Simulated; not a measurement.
## A basis-limit estimate, worked out

An elementary step of C₆H₁₆BN, singlet (C₆H₁₆BN ([CH3][B]([CH3])[NH][C]([CH3])([CH3])[CH3]) → C₂H₈BN ([CH3][B]([CH3])[NH2]) + C₄H₈ (C=C(C)C); N–C, C–H broken or loosened, N–H formed or tightened). “Start” and “end” are the PBE0-D4/def2-TZVP structures reached by relaxing down either side of its saddle point, with the molecules still in contact.

Computed with an electronic-structure code (basis: def2-TZVPP and def2-QZVPP); correlated methods freeze the cores.

Energies in eV:

| quantity | end | start |
| --- | --- | --- |
| Hartree–Fock, triple zeta (X = 3) | -8594.17175 | -8594.39270 |
| Hartree–Fock, quadruple zeta (X = 4) | -8594.58045 | -8594.80022 |
| MP2 correlation, X = 3 | -37.20294 | -37.59642 |
| MP2 correlation, X = 4 | -39.56038 | -39.95393 |
| CCSD(T) correlation, X = 3 | -41.09030 | -41.41062 |

(1) Work out the step energy at the basis limit: extrapolate Hartree–Fock as E(X) = E∞ + A exp(−7.88 √X) and the MP2 correlation as E(X) = E∞ + B X^−2.97 (the exponents that Neese and Valeev fitted for def2-TZVPP and QZVPP), then add CCSD(T) − MP2 in triple zeta.

The T1 diagnostic stays at or below 0.015.

Results:

(1) Each step is linear, so take the differences first (end − start): Hartree–Fock 0.22095 (X = 3) and 0.21977 (X = 4); MP2 correlation 0.39348 and 0.39355; CCSD(T) correlation 0.32032.
Two points give E∞ = E(4) + w [E(4) − E(3)], with w = 1/(exp(7.88 (2 − √3)) − 1) = 0.1377 for Hartree–Fock and w = 1/((4/3)^2.97 − 1) = 0.7407 for the correlation.
Hartree–Fock: 0.21977 + 0.1377 × (-0.00118) = 0.2196 eV.
MP2 correlation: 0.39355 + 0.7407 × 0.00007 = 0.3936 eV.
CCSD(T) − MP2: 0.32032 − 0.39348 = -0.0732 eV.
Sum: 0.2196 + 0.3936 + (-0.0732) = 0.5400 eV, or 12.45 kcal/mol. Plain CCSD(T) in triple zeta gives 0.5413 eV, so the larger basis shifts the result by -0.0013 eV.

Labels in which every atom is bracketed show which atoms are joined, not bond orders.

For scale, one of the runs: CCSD(T)/def2-TZVPP, 472 basis functions (an equivalent command: `dft run in.yaml --threads 6 --backend cuda`). Hardware: 6 CPU threads and a share of one NVIDIA H100, shared host. Wall time 33 s; peak host memory 1 GiB.
